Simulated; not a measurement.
All-electron atom: Sg II in [Rn] 5f14 6d3 7s2 (the NIST ground configuration).

All-electron calculation, scalar-relativistic Kohn-Sham, exchange-only B88, spin-polarised, spherical densities, point nucleus; open shells are filled with parallel spins first (spin-orbit coupling, left out, can overturn this in heavy ions). Program: a radial shooting solver on a logarithmic mesh with Libxc functionals.

Energy parts (hartree):
part                    energy
total              -40529.7226
kinetic             51912.6480
electron-nucleus  -106472.9474
Hartree             14641.2128
exchange             -610.6360

Orbitals (lengths in bohr, moments of r in powers of bohr):
orbital  occ.  eigenvalue (hartree)      <r>
1s down     1             -6120.802  0.01081
1s up       1             -6120.802  0.01081
2s up       1             -1213.555  0.04539
2s down     1             -1213.553  0.04539
2p up       3             -941.0981  0.04466
2p down     3             -941.0960  0.04466
3s up       1             -319.9874   0.1180
3s down     1             -319.9869   0.1180
3p up       3             -246.7716   0.1263
3p down     3             -246.7711   0.1263
3d up       5             -197.9683   0.1159
3d down     5             -197.9670   0.1159
4s up       1             -88.47728   0.2524
4s down     1             -88.47555   0.2524
4p up       3             -64.77913   0.2796
4p down     3             -64.77756   0.2796
4d up       5             -46.18321   0.2887
4d down     5             -46.18132   0.2887
4f up       7             -28.12527   0.2762
4f down     7             -28.12355   0.2762
5s up       1             -21.68390   0.5045
5s down     1             -21.67964   0.5045
5p up       3             -13.95287   0.5794
5p down     3             -13.94931   0.5794
5d up       5              -7.38422   0.6618
5d down     5              -7.38061   0.6616
6s up       1              -3.65533    1.079
6s down     1              -3.62936    1.074
6p up       3              -1.79249    1.373
6p down     3              -1.73841    1.360
5f up       7              -1.38153   0.8656
5f down     7              -1.36833   0.8592
7s up       1              -0.52198    2.768
7s down     1              -0.45291    2.876
6d up       3              -0.43045    2.164
6d down     0              -0.35301    2.222

The highest occupied level is 6d up at -11.713 eV. Summed over all electrons, <r^2> = 72.81 bohr^2, which gives a Langevin (diamagnetic) susceptibility term of -57.7 x 10^-6 cm^3/mol. Spin moment in Bohr magnetons: 3.

Time and hardware: the run behind this took 0.39 s of wall time on one thread (processor not recorded).
